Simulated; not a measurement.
Reactions of `C=C(C)BC`.

Calculated with an electronic-structure code (gas phase, PBE0-D4/def2-TZVP geometries, no zero-point term in ΔE). CCSD(T)/CBS adds triple-zeta CCSD(T) − MP2 to the extrapolated MP2 energy (def2 sets, frozen cores). This one scheme is used for every species. def2 core potentials past Kr. For Ge, I outer-core shells are correlated without core-valence functions, which leaves a few kJ/mol of doubt a bond. Scalar relativity is left out up to krypton. Each species was taken in one conformer, which may not be the lowest.

Order these by ΔE at CCSD(T)/CBS, lowest first. (Best estimate.)
A. `C=C(C)BC` + `CCS` → `CBSCC` + `C=CC`
B. `C=C(C)BC` + HI → `C=C(I)BC` + CH₄
C. `C=C(C)BC` + `[CH3][Al]([OH])[F]` → `C[BH][Al]([CH3])[F]` + `C=C(C)O`
D. `C=C(C)BC` → `BC1(C)CC1`
E. `C=C(C)BC` + `O[CH](F)[GeH2][F]` → `CBC(O)F` + `C=[C](C)[GeH2][F]`
F. `C=C(C)BC` + `NCF` → `CBNCF` + `C=CC`
G. `C=C(C)BC` → `B/C=C/CC`
H. `C=C(C)BC` → `BC(=C)CC`

F (-111.8 kJ/mol), A (-79.1 kJ/mol), B (-11.6 kJ/mol), E (+6.3 kJ/mol), G (+40.8 kJ/mol), H (+50.5 kJ/mol), D (+70.5 kJ/mol), C (+252.5 kJ/mol).

Largest T1 diagnostic: 0.012, for `CBC(O)F`.

Wall times of runs on species here (2 to 14 atoms): PBE0-D4/def2-TZVP relaxation (18 runs), 0.85 s to 2.2 min each; PBE0-D4/def2-TZVP vibrational analysis (8 runs), 1.7 s to 2.5 min each. They ran on 2 to 4 threads of various AMD EPYC, Arm Neoverse and Intel Xeon processors (where recorded). Some hosts were shared with other jobs. The program was a development build.
